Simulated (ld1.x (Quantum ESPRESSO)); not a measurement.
# Pseudopotential generation for tantalum: PAW, revPBE, fully relativistic.

Input for ld1.x (Quantum ESPRESSO) 7.5:

```
&input
   title='Ta', zed=73., rel=2, dft='REVPBE', iswitch=3,
   config='[Xe] 4f14 5d3 6s0.5 6p0', rel_dist='average',
   nld=5, rlderiv=2.55, eminld=-8.0, emaxld=5.0, deld=0.04
 /
 &inputp
   pseudotype=3, lpaw=.true., tm=.true., lloc=-1, rcloc=1.95,
   nlcc=.true., rcore=1.10,
   which_augfun='BESSEL', rmatch_augfun=1.15,
   file_pseudopw='Ta.UPF', file_wfcaegen='ae.wfc', file_wfcncgen='nc.wfc', file_beta='beta', file_chi='chi', file_wfcusgen='us.wfc'
 /
6
5S  1  0   2.00   0.00  1.40  1.55  0.0
6S  2  0   0.50   0.00  1.40  1.55  0.0
5P  2  1   6.00   0.00  1.70  2.05  0.0
6P  3  1   0.00   0.00  1.70  2.05  0.0
5D  3  2   3.00   0.00  1.80  2.35  0.0
5D  3  2   0.00   1.30  1.80  2.35  0.0
 &test
   configts(1)='5s2 5p6 5d3 6s0.5 6p0'
 /
```

Command:

```bash
ld1.x < Ta.in > Ta.out
```

Resulting log (shortened: banner, matrices, multipoles, cross overlaps and the repeated all-electron block are left out):

```
Program LD1 v.7.5
     --------------------------- All-electron run ----------------------------

     Ta
     dirac relativistic calculation

     atomic number is 73.00
     dft =REVPBE   lsd =0 sic =0 latt =0  beta=0.20 tr2=1.0E-14
     Exchange-correlation= REVPBE
                           (   1   4   4   4   0   0   0)
     mesh =1273 r(mesh) = 100.43799 a.u. xmin = -7.00 dx = 0.01250
     1 Ry =  13.60569312 eV, c = 137.03599908

     n l j   nl                  e(Ry)          e(Ha)          e(eV)
     Spin orbit split results
     1 0 0.5 1S 1( 2.00)     -4945.9077     -2472.9539    -67292.5028
     2 0 0.5 2S 1( 2.00)      -849.8613      -424.9306    -11562.9515
     2 1 0.5 2P 1( 2.00)      -812.1033      -406.0516    -11049.2282
     2 1 1.5 2P 1( 4.00)      -718.7416      -359.3708     -9778.9773
     3 0 0.5 3S 1( 2.00)      -195.3130       -97.6565     -2657.3694
     3 1 0.5 3P 1( 2.00)      -178.5629       -89.2815     -2429.4725
     3 1 1.5 3P 1( 4.00)      -158.4626       -79.2313     -2155.9941
     4 0 0.5 4S 1( 2.00)       -40.4781       -20.2390      -550.7323
     4 1 0.5 4P 1( 2.00)       -33.5767       -16.7884      -456.8348
     4 1 1.5 4P 1( 4.00)       -28.9503       -14.4751      -393.8888
     3 2 1.5 3D 1( 4.00)      -130.2449       -65.1224     -1772.0717
     3 2 2.5 3D 1( 6.00)      -125.8675       -62.9337     -1712.5141
     5 0 0.5 5S 1( 2.00)        -6.1737        -3.0868       -83.9973
     5 1 0.5 5P 1( 2.00)        -4.1795        -2.0897       -56.8650
     5 1 1.5 5P 1( 4.00)        -3.5376        -1.7688       -48.1313
     4 2 1.5 4D 1( 4.00)       -17.6264        -8.8132      -239.8194
     4 2 2.5 4D 1( 6.00)       -16.7765        -8.3883      -228.2563
     4 3 2.5 4F 1( 6.00)        -2.7119        -1.3559       -36.8967
     4 3 3.5 4F 1( 8.00)        -2.5662        -1.2831       -34.9150
     5 2 1.5 5D 1( 1.20)        -1.0731        -0.5366       -14.6006
     5 2 2.5 5D 1( 1.80)        -1.0238        -0.5119       -13.9291
     6 0 0.5 6S 1( 0.50)        -1.0883        -0.5442       -14.8073
     6 1 0.5 6P 1( 0.00)        -0.7352        -0.3676       -10.0029
     6 1 1.5 6P 1( 0.00)        -0.6751        -0.3375        -9.1845
     Averaged results
     1 0     1S 1( 2.00)     -4945.9077     -2472.9539    -67292.5028
     2 0     2S 1( 2.00)      -849.8613      -424.9306    -11562.9515
     2 1     2P 1( 6.00)      -749.8621      -374.9311    -10202.3943
     3 0     3S 1( 2.00)      -195.3130       -97.6565     -2657.3694
     3 1     3P 1( 6.00)      -165.1627       -82.5814     -2247.1536
     4 0     4S 1( 2.00)       -40.4781       -20.2390      -550.7323
     4 1     4P 1( 6.00)       -30.4924       -15.2462      -414.8708
     3 2     3D 1(10.00)      -127.6184       -63.8092     -1736.3372
     5 0     5S 1( 2.00)        -6.1737        -3.0868       -83.9973
     5 1     5P 1( 6.00)        -3.7516        -1.8758       -51.0425
     4 2     4D 1(10.00)       -17.1165        -8.5582      -232.8816
     4 3     4F 1(14.00)        -2.6286        -1.3143       -35.7643
     5 2     5D 1( 3.00)        -1.0435        -0.5218       -14.1977
     6 0     6S 1( 0.50)        -1.0883        -0.5442       -14.8073
     6 1     6P 1( 0.00)        -0.6951        -0.3476        -9.4573

     final scf error:  9.5E-15 reached in  23 iterations

     Etot =  -31251.389423 Ry,  -15625.694712 Ha, -425196.814158 eV

     Ekin =   35090.636945 Ry,   17545.318473 Ha,  477432.437767 eV
     Encl =  -77894.473004 Ry,  -38947.236502 Ha,-1059808.295676 eV
     Eh   =   12187.297956 Ry,    6093.648978 Ha,  165816.635981 eV
     Exc  =    -634.851319 Ry,    -317.425660 Ha,   -8637.592231 eV

     normalization and overlap integrals

     s(1S/1S) =  1.000000  <r> =   0.0187  <r2> =    0.0005  r(max) =   0.0116
     s(2S/2S) =  1.000000  <r> =   0.0783  <r2> =    0.0073  r(max) =   0.0670
     s(2P/2P) =  1.000000  <r> =   0.0649  <r2> =    0.0052  r(max) =   0.0503
     s(2P/2P) =  1.000000  <r> =   0.0727  <r2> =    0.0064  r(max) =   0.0570
     s(3S/3S) =  1.000000  <r> =   0.2043  <r2> =    0.0478  r(max) =   0.1891
     s(3P/3P) =  1.000000  <r> =   0.1942  <r2> =    0.0440  r(max) =   0.1776
     s(3P/3P) =  1.000000  <r> =   0.2088  <r2> =    0.0506  r(max) =   0.1915
     s(4S/4S) =  1.000000  <r> =   0.4586  <r2> =    0.2377  r(max) =   0.4315
     s(4P/4P) =  1.000000  <r> =   0.4645  <r2> =    0.2458  r(max) =   0.4315
     s(4P/4P) =  1.000000  <r> =   0.4975  <r2> =    0.2817  r(max) =   0.4593
     s(3D/3D) =  1.000000  <r> =   0.1829  <r2> =    0.0393  r(max) =   0.1491
     s(3D/3D) =  1.000000  <r> =   0.1874  <r2> =    0.0411  r(max) =   0.1529
     s(5S/5S) =  1.000000  <r> =   1.1016  <r2> =    1.3648  r(max) =   0.9847
     s(5P/5P) =  1.000000  <r> =   1.2202  <r2> =    1.6890  r(max) =   1.0613
     s(5P/5P) =  1.000000  <r> =   1.3255  <r2> =    1.9948  r(max) =   1.1584
     s(4D/4D) =  1.000000  <r> =   0.5164  <r2> =    0.3095  r(max) =   0.4593
     s(4D/4D) =  1.000000  <r> =   0.5279  <r2> =    0.3232  r(max) =   0.4651
     s(4F/4F) =  1.000000  <r> =   0.6339  <r2> =    0.5111  r(max) =   0.4369
     s(4F/4F) =  1.000000  <r> =   0.6448  <r2> =    0.5302  r(max) =   0.4424
     s(5D/5D) =  1.000000  <r> =   2.0010  <r2> =    4.7566  r(max) =   1.5251
     s(5D/5D) =  1.000000  <r> =   2.0689  <r2> =    5.0874  r(max) =   1.5833
     s(6S/6S) =  1.000000  <r> =   2.9881  <r2> =   10.0463  r(max) =   2.6105
     s(6P/6P) =  1.000000  <r> =   3.6710  <r2> =   15.2120  r(max) =   3.1489
     s(6P/6P) =  1.000000  <r> =   3.9448  <r2> =   17.5225  r(max) =   3.4368

     ------------------------ End of All-electron run ------------------------

     --------------------- Generating PAW atomic setup --------------------

      Generating local potential from pseudized AE potential:
      Matching radius rcloc =   1.9500

      Local pseudo, rcloc= 1.934 Estimated cut-off energy=     6.40 Ry

      Computing core charge for nlcc:

       r > 1.10 : true rho core
       r < 1.10 : rho core = a sin(br)/r    a=  10.41  b=   2.43

      Integrated core pseudo-charge :   6.41

     Fully relativistic calculation: |psi|^2

     Wfc 5S LC norm =  0.99960301 SC norm =  0.00039696 missing  0.00000003
     Speed at rcutus      0.745 a.u.,  v/c =  0.005436,  (v/c)^2 = -0.00002955

     Wfc 6S LC norm =  0.99994318 SC norm =  0.00005356 missing  0.00000325
     Speed at rcutus      0.438 a.u.,  v/c =  0.003197,  (v/c)^2 =  0.00001022

     Wfc 5P LC norm =  0.99967786 SC norm =  0.00032208 missing  0.00000006
     Speed at rcutus      0.449 a.u.,  v/c =  0.003277,  (v/c)^2 = -0.00001074

     Wfc 5P LC norm =  0.99972491 SC norm =  0.00027478 missing  0.00000031
     Speed at rcutus      0.398 a.u.,  v/c =  0.002906,  (v/c)^2 = -0.00000844

     Wfc 6P LC norm =  0.99996270 SC norm =  0.00003681 missing  0.00000049
     Speed at rcutus      0.497 a.u.,  v/c =  0.003626,  (v/c)^2 =  0.00001315

     Wfc 6P LC norm =  0.99996716 SC norm =  0.00002814 missing  0.00000470
     Speed at rcutus      0.363 a.u.,  v/c =  0.002648,  (v/c)^2 =  0.00000701

     Wfc 5D LC norm =  0.99987896 SC norm =  0.00012098 missing  0.00000005
     Speed at rcutus      0.611 a.u.,  v/c =  0.004461,  (v/c)^2 =  0.00001990

     Wfc 5D LC norm =  0.99988687 SC norm =  0.00010878 missing  0.00000435
     Speed at rcutus      0.637 a.u.,  v/c =  0.004650,  (v/c)^2 =  0.00002162
      Wfc-us  5S rcutus= 1.544  Estimated cut-off energy=    22.30 Ry
      Wfc-us  6S rcutus= 1.544  Estimated cut-off energy=    42.62 Ry
      Wfc-us  5P rcutus= 2.033  Estimated cut-off energy=    20.92 Ry
      Wfc-us  5P rcutus= 2.033  Estimated cut-off energy=    20.57 Ry
      Wfc-us  6P rcutus= 2.033  Estimated cut-off energy=    39.14 Ry
      Wfc-us  6P rcutus= 2.033  Estimated cut-off energy=    37.96 Ry
      Wfc-us  5D rcutus= 2.362  Estimated cut-off energy=    20.78 Ry
      Wfc-us  5D rcutus= 2.362  Estimated cut-off energy=    20.70 Ry
      Wfc-us  5D rcutus= 2.362  Estimated cut-off energy=    37.71 Ry
      Wfc-us  5D rcutus= 2.362  Estimated cut-off energy=    37.30 Ry

     Required augmentation: BESSEL   radius:    1.150000
     Suggested rho cutoff for augmentation:  73.99 Ry

     Estimated PAW energy = -730.619524 Ryd

     ------------------- End of pseudopotential generation -------------------

     Computing logarithmic derivative in   2.56206
     Computing logarithmic derivative in   2.56206
     Computing the partial wave expansion
     R is outside the sphere for l=    0 j= 0.50
     R is outside the sphere for l=    0 j= 0.50
     R is outside the sphere for l=    1 j= 0.50
     R is outside the sphere for l=    1 j= 0.50
     R is outside the sphere for l=    1 j= 1.50
     R is outside the sphere for l=    1 j= 1.50
     R is outside the sphere for l=    2 j= 1.50
     R is outside the sphere for l=    2 j= 1.50
     R is outside the sphere for l=    2 j= 2.50
     R is outside the sphere for l=    2 j= 2.50

     ---------------------- Testing the pseudopotential ----------------------

     Ta
     dirac relativistic calculation

     atomic number is 73.00   valence charge is 13.00
     dft = SLA  PW   REVX PBC   lsd =0 sic =0 latt =0  beta=0.20 tr2=1.0E-14
     mesh =1273 r(mesh) = 100.43799 xmin = -7.00 dx = 0.01250

     n l  j  nl             e AE (Ry)       e PS (Ry)    De AE-PS (Ry)
     1 0 0.5 5S   1( 2.00)       -6.17369       -6.17369        0.00000
     2 1 0.5 5P   1( 2.00)       -4.17950       -4.17950        0.00000
     2 1 1.5 5P   1( 4.00)       -3.53758       -3.53759        0.00000
     3 2 1.5 5D   1( 1.20)       -1.07312       -1.07312        0.00000
     3 2 2.5 5D   1( 1.80)       -1.02377       -1.02377        0.00000
     2 0 0.5 6S   1( 0.50)       -1.08832       -1.08832       -0.00000
     3 1 0.5 6P   1( 0.00)       -0.73520       -0.73519       -0.00001
     3 1 1.5 6P   1( 0.00)       -0.67505       -0.67505       -0.00000

     eps = 3.0E-16  iter =  8

     Etot =  -31251.389423 Ry,  -15625.694712 Ha, -425196.814158 eV
     Etotps =  -730.619516 Ry,    -365.309758 Ha,   -9940.584918 eV

     Ekin =     232.653202 Ry,     116.326601 Ha,    3165.408074 eV
     Encl =    -408.610699 Ry,    -204.305350 Ha,   -5559.431782 eV
     Ehrt =      80.189296 Ry,      40.094648 Ha,    1091.030950 eV
     Ecxc =    -634.851314 Ry,    -317.425657 Ha,   -8637.592160 eV
     (Ecc =      -9.697685 Ry,      -4.848842 Ha,    -131.943726 eV)

     ---------------------- End of pseudopotential test ----------------------
```

Generation and configuration tests took about 2.2 s on one core of a shared server CPU.

Transferability test of the new file with ld1.x, input:

```
&input
   title='Ta', zed=73., rel=2, dft='REVPBE', iswitch=2,
   config='[Xe] 4f14 5d3 6s0.5 6p0', rel_dist='average'
 /
 &test
   file_pseudo='Ta.UPF', nconf=8,
   configts(1)='5s2 5p6 5d3 6s0.5 6p0',
   configts(2)='5s2 5p6 5d3 6s2 6p0',
   configts(3)='5s2 5p6 5d3 6s1 6p0',
   configts(4)='5s2 5p6 5d3 6s0 6p0',
   configts(5)='5s2 5p6 5d3 6s1.5 6p0',
   configts(6)='5s2 5p6 5d4 6s1 6p0',
   configts(7)='5s2 5p6 5d2 6s2 6p1',
   configts(8)='5s2 5p6 5d1 6s0 6p0'
 /
```

```bash
ld1.x < Ta.test.in > Ta.test.out
```

Pseudopotential blocks of its output, shortened (energy terms left out):

```
     ---------------------- Testing the pseudopotential ----------------------

     n l  j  nl             e AE (Ry)       e PS (Ry)    De AE-PS (Ry)
     1 0 0.5 5S   1( 2.00)       -6.17369       -6.17369        0.00000
     2 1 0.5 5P   1( 2.00)       -4.17950       -4.17950        0.00000
     2 1 1.5 5P   1( 4.00)       -3.53758       -3.53759        0.00000
     3 2 1.5 5D   1( 1.20)       -1.07312       -1.07312        0.00000
     3 2 2.5 5D   1( 1.80)       -1.02377       -1.02377        0.00000
     2 0 0.5 6S   1( 0.50)       -1.08832       -1.08832       -0.00000
     3 1 0.5 6P   1( 0.00)       -0.73520       -0.73519       -0.00001
     3 1 1.5 6P   1( 0.00)       -0.67505       -0.67505       -0.00000

     eps = 1.9E-16  iter =  8

     Etot =  -31251.389423 Ry,  -15625.694712 Ha, -425196.814158 eV
     Etotps =  -730.619516 Ry,    -365.309758 Ha,   -9940.584918 eV

     ---------------------- End of pseudopotential test ----------------------
```

The test run then stopped with an error in new_paw_hamiltonian: “negative rho”.
